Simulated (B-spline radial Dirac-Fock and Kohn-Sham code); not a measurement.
**Atomic dubnium: differential elastic cross section for electrons at 5 keV**

The computed values come from a radial B-spline solver: relativistic (Dirac) partial waves in the static field of the Dirac-Fock atom with Furness-McCarthy exchange, without polarisation or absorption potentials.

```csv
θ (°),dσ/dΩ (a₀²/sr),Sherman function
0,369,0.000
1,316,0.000
2,210,0.000
3,124,0.000
5,44.3,0.000
7,18.8,0.001
10,6.69,0.003
15,2.09,0.005
20,0.976,-0.004
25,0.544,-0.023
30,0.333,-0.036
40,0.159,0.015
50,0.0884,0.122
60,0.0499,0.105
70,0.0320,-0.147
80,0.0297,-0.298
90,0.0341,-0.141
100,0.0349,0.085
110,0.0266,0.310
120,0.0129,0.562
130,0.00610,0.091
140,0.0193,-0.417
150,0.0566,-0.248
160,0.108,-0.134
170,0.153,-0.060
180,0.170,0.000
```

Task: What integrated cross sections go with this distribution?

Result: The total elastic cross section is 5.69 a₀², the first transport cross section 0.563 a₀² and the second, weighted with (3/2) sin²θ, 0.673 a₀². The mean deflection is ⟨1 − cos θ⟩ = 0.0989, and 3.8 % of the collisions scatter beyond 90°.

On this grid of angles the cross section has minima near 80°, 130°.

Phase shifts modulo π (rad) for κ = −1 to −5: 0.508, 1.426, -0.278, 1.420, 0.299.
